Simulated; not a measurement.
Cm11+, configuration [Hg] 5f3 6p2 (the NIST ground configuration).

Method: scalar-relativistic Kohn-Sham, LDA (Slater exchange, VWN5 correlation), spin-polarised, spherical densities, finite nucleus; open shells are filled with parallel spins first (spin-orbit coupling, left out, can overturn this in heavy ions); Fermi nuclear charge, rms radius 5.8153 fm; computed with a radial shooting solver on a logarithmic mesh with Libxc functionals.

Energy parts (eV):
total: -847713.82
kinetic: 1014208.83
electron-nucleus: -2146761.74
Hartree: 298117.84
exchange-correlation: -13278.76

Orbitals (lengths in bohr, moments of r in powers of bohr; r(max) is where P^2 peaks):
1s up: occ. 1; eigenvalue (eV) -128787.6; <r^2> 0.0002320; r(max) 0.007518
1s down: occ. 1; eigenvalue (eV) -128787.5; <r^2> 0.0002320; r(max) 0.007518
2s up: occ. 1; eigenvalue (eV) -24632.09; <r^2> 0.003445; r(max) 0.04522
2s down: occ. 1; eigenvalue (eV) -24631.97; <r^2> 0.003445; r(max) 0.04522
2p up: occ. 3; eigenvalue (eV) -20200.40; <r^2> 0.003150; r(max) 0.03910
2p down: occ. 3; eigenvalue (eV) -20200.25; <r^2> 0.003150; r(max) 0.03910
3s up: occ. 1; eigenvalue (eV) -6441.070; <r^2> 0.02207; r(max) 0.1283
3s down: occ. 1; eigenvalue (eV) -6440.470; <r^2> 0.02207; r(max) 0.1283
3p up: occ. 3; eigenvalue (eV) -5222.887; <r^2> 0.02406; r(max) 0.1321
3p down: occ. 3; eigenvalue (eV) -5222.260; <r^2> 0.02406; r(max) 0.1321
3d up: occ. 5; eigenvalue (eV) -4229.813; <r^2> 0.02010; r(max) 0.1082
3d down: occ. 5; eigenvalue (eV) -4229.290; <r^2> 0.02010; r(max) 0.1082
4s up: occ. 1; eigenvalue (eV) -1814.795; <r^2> 0.1009; r(max) 0.2850
4s down: occ. 1; eigenvalue (eV) -1814.282; <r^2> 0.1009; r(max) 0.2850
4p up: occ. 3; eigenvalue (eV) -1417.053; <r^2> 0.1190; r(max) 0.3066
4p down: occ. 3; eigenvalue (eV) -1416.554; <r^2> 0.1190; r(max) 0.3066
4d up: occ. 5; eigenvalue (eV) -1039.654; <r^2> 0.1290; r(max) 0.3091
4d down: occ. 5; eigenvalue (eV) -1039.109; <r^2> 0.1289; r(max) 0.3092
4f up: occ. 7; eigenvalue (eV) -648.5252; <r^2> 0.1246; r(max) 0.2657
4f down: occ. 7; eigenvalue (eV) -647.8304; <r^2> 0.1244; r(max) 0.2658
5s up: occ. 1; eigenvalue (eV) -548.7017; <r^2> 0.4161; r(max) 0.5840
5s down: occ. 1; eigenvalue (eV) -546.7326; <r^2> 0.4149; r(max) 0.5835
5p up: occ. 3; eigenvalue (eV) -421.3561; <r^2> 0.5271; r(max) 0.6498
5p down: occ. 3; eigenvalue (eV) -418.9776; <r^2> 0.5248; r(max) 0.6491
5d up: occ. 5; eigenvalue (eV) -292.6616; <r^2> 0.6945; r(max) 0.7248
5d down: occ. 5; eigenvalue (eV) -289.8199; <r^2> 0.6897; r(max) 0.7233
6s up: occ. 1; eigenvalue (eV) -212.1524; <r^2> 1.635; r(max) 1.171
6s down: occ. 1; eigenvalue (eV) -208.0712; <r^2> 1.637; r(max) 1.168
6p up: occ. 2; eigenvalue (eV) -172.6412; <r^2> 2.129; r(max) 1.338
5f up: occ. 3; eigenvalue (eV) -170.1053; <r^2> 1.113; r(max) 0.8614
6p down: occ. 0; eigenvalue (eV) -168.6595; <r^2> 2.148; r(max) 1.338
5f down: occ. 0; eigenvalue (eV) -166.6061; <r^2> 1.103; r(max) 0.8564

The highest occupied level is 5f up at -170.11 eV. The density falls to 0.001 e/bohr^3 at r = 2.58 bohr. The electron density at the nucleus is 9.608e+06 e/bohr^3 (large components only).

The run behind this needed 0.3 s of wall time on one thread (processor not recorded).
